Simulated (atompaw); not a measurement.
## Sc: PAW (atompaw) pseudisation with PBE, scalar-relativistic reference atom.

Input for atompaw 4.2.0.5:

```
Sc 21
GGA-PBE scalarrelativistic loggrid 1500 logderivrange -6 5 276
4 4 3 0 0 0
4 1 0
3 2 1
0 0 0
c
c
v
v
c
v
v
v
2
1.75 1.75 1.55 1.65
n
n
y
1.8
n
custom rrkj gramschmidtortho gaussian
3 0.5 troulliermartins
1.60
1.75
1.25
1.75
1.40
1.75
PWSCFOUT
UPFDX 0.0125d0 UPFXMIN -7.d0 UPFZMESH 21.d0
END
```

Command:

```bash
atompaw < Sc.input > Sc.log
```

Output (summary file):

```
Completed calculations for Sc (AE)

 Exchange-correlation type: GGA, Perdew-Burke-Ernzerhof

 Radial integration grid is logarithmic
 r0 =   3.8866614E-04 h =   8.1619889E-03   n =      1500 rmax =   8.0000000E+01

 Scalar relativistic calculation

 AEatom converged in  45 iterations
   nz     =  21.00
   delta  =       2.893719895414E-16

 All Electron Orbital energies:
  n  l      occupancy      energy
  1  0      2.0000000E+00 -3.2319348E+02
  2  0      2.0000000E+00 -3.4862534E+01
  3  0      2.0000000E+00 -4.0452967E+00
  4  0      2.0000000E+00 -3.0745482E-01
  2  1      6.0000000E+00 -2.8536564E+01
  3  1      6.0000000E+00 -2.4713603E+00
  4  1      0.0000000E+00 -1.0783538E-01
  3  2      1.0000000E+00 -2.3764864E-01

 Total energy
   Total                    :    -1528.11280959188753

 ---
 Completed calculations for Sc (SC)

 Exchange-correlation type: GGA, Perdew-Burke-Ernzerhof

 Radial integration grid is logarithmic
 r0 =   3.8866614E-04 h =   8.1619889E-03   n =      1500 rmax =   8.0000000E+01

 Scalar relativistic calculation

 SCatom converged in   4 iterations
   nz     =  21.00
   delta  =       6.959738022126E-17

 Valence Electron Orbital energies:
  n  l      occupancy      energy
   3  0      2.0000000E+00 -4.0452967E+00
   4  0      2.0000000E+00 -3.0745481E-01
   3  1      6.0000000E+00 -2.4713603E+00
   4  1      0.0000000E+00 -1.0783538E-01
   3  2      1.0000000E+00 -2.3764864E-01

 Total energy
   Total                    :    -1528.11280959211354
   Valence                  :     -156.62371017810250

 PAW parameters:
       lmax =            2
         rc =    1.7541758654758992
        irc =         1032
   rc_shape =    1.7541758654758992
    rc_vloc =    1.5519938574204777
    rc_core =    1.6567406435191030
   Vloc: Norm-conserving Troullier-Martins with l= 3;e=   5.0000E-01
   Projector type: RRKJ pseudization + Gram-Schmidt ortho.
   Gaussian compensation charge shape with gausstol =   1.0000E-04

 Number of basis functions     6
 No.   n  nodes  l      Energy         Cp coeff         Occ
  1    3    2    0   -0.4045297E+01  0.1000000E+01  0.2000000E+01
  2    4    3    0   -0.3074548E+00 -0.4716135E-01  0.2000000E+01
  3    3    1    1   -0.2471360E+01  0.1000000E+01  0.6000000E+01
  4    4    2    1   -0.1078354E+00 -0.2006318E+00  0.0000000E+00
  5    3    0    2   -0.2376486E+00  0.1000000E+01  0.1000000E+01
  6  999    1    2    0.1800000E+01  0.1000418E+00  0.0000000E+00

 Eigenvalues of overlap operator (in the basis of projectors):
    1        1.06332668E-01
    2        1.57532005E-01
    3        6.63837830E-01
    4        1.68372484E+00
    5        6.31120702E+00
    6        3.69625518E+01

 Orbital leakage outside PAW augmentation regions
   orb  is_core?  %out_of_sphere
   1 0    T           0.00
   2 0    T           0.00
   3 0    F           6.25
   4 0    F          95.63
   2 1    T           0.00
   3 1    F          11.34
   4 1    F          97.86
   3 2    F          43.10

 Summary of PAW energies
   Total valence energy     :   -156.63380499829000
   Smooth energy            :     65.33687057399547
   One center               :   -221.97067557228547
   Smooth kinetic           :     41.66204421437050
   Vloc energy              :     -3.47719182792767
   Smooth exch-corr         :    -15.03547028180981
   One-center xc            :    -62.71002099032230

  Detected negative values for pseudo core + nhat
    which may cause trouble
  Please try reducing rc_core and or adjusting compensation charge shape
```

The run took about 10 s on one core of a shared server CPU.
